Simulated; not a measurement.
Isoelectronic series with 15 electrons, all held in the configuration [Ne] 3s2 3p3, which need not be the ground one along the series. Method: Dirac Kohn-Sham, PBE, spin-unpolarised, spherical densities, point nucleus; open shells fill j = l - 1/2 first; computed with a radial shooting solver on a logarithmic mesh with Libxc functionals. Total energies (hartree) and mean radii <r> (bohr):

[
 {"ion": "Sb36+", "E (hartree)": "-5413.82802", "3p3/2": "0.2894", "3p1/2": "0.2814", "3s1/2": "0.2956"},
 {"ion": "Ba41+", "E (hartree)": "-6644.4728", "3p3/2": "0.2583", "3p1/2": "0.2496", "3s1/2": "0.2632"},
 {"ion": "Pm46+", "E (hartree)": "-8017.9168", "3p3/2": "0.2331", "3p1/2": "0.2237", "3s1/2": "0.2365"},
 {"ion": "Dy51+", "E (hartree)": "-9541.3735", "3p3/2": "0.2122", "3p1/2": "0.2020", "3s1/2": "0.2142"},
 {"ion": "Lu56+", "E (hartree)": "-11223.4982", "3p3/2": "0.1946", "3p1/2": "0.1836", "3s1/2": "0.1951"},
 {"ion": "Os61+", "E (hartree)": "-13074.7433", "3p3/2": "0.1795", "3p1/2": "0.1676", "3s1/2": "0.1787"},
 {"ion": "Tl66+", "E (hartree)": "-15107.8477", "3p3/2": "0.1665", "3p1/2": "0.1537", "3s1/2": "0.1642"},
 {"ion": "Rn71+", "E (hartree)": "-17338.5267", "3p3/2": "0.1551", "3p1/2": "0.1414", "3s1/2": "0.1513"},
 {"ion": "Pa76+", "E (hartree)": "-19786.4728", "3p3/2": "0.1450", "3p1/2": "0.1303", "3s1/2": "0.1398"},
 {"ion": "Cm81+", "E (hartree)": "-22476.8575", "3p3/2": "0.1360", "3p1/2": "0.1202", "3s1/2": "0.1293"},
 {"ion": "Md86+", "E (hartree)": "-25442.6798", "3p3/2": "0.1280", "3p1/2": "0.1110", "3s1/2": "0.1197"}
]

Cost: 11 timed runs behind this took 0.08 s of wall time each, on one thread (processor not recorded).
